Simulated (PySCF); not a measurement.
Be(Cl)(NH2) (BeClH2N), SMILES [NH2][Be][Cl]. Heavy atoms are numbered as in [Be:1]([Cl:2])[NH2:3]. Hydrogens are named by the atom that carries them.

The structure is a stationary point at PBE0-D3(BJ)/def2-TZVP. Other conformers were not sampled.

Calculation: B3LYP/def2-TZVPD (PySCF).

Mulliken values depend strongly on the basis, most of all with diffuse functions as here. ESP charges are fitted to the potential on shells at 1.4 to 2.0 van der Waals radii. Atomic charges (e), one atom of each kind:

| atom | meta-Löwdin | Mulliken | IAO | ESP fit |
|---|---|---|---|---|
| Be1 | 1.35 | -0.14 | 1.54 | ___ |
| Cl2 | -0.69 | -0.12 | -0.76 | ___ |
| N3 (NH2) | -1.11 | -0.20 | -1.32 | ___ |
| H on N3 | 0.22 | 0.23 | 0.27 | ___ |

Question: Fill in the missing entries. (An estimate is asked for; the answer gives what the named calculation found.)

Answer: 
- Be1, ESP fit: 0.83
- Cl2, ESP fit: -0.37
- N3 (NH2), ESP fit: -1.36
- H on N3, ESP fit: 0.45
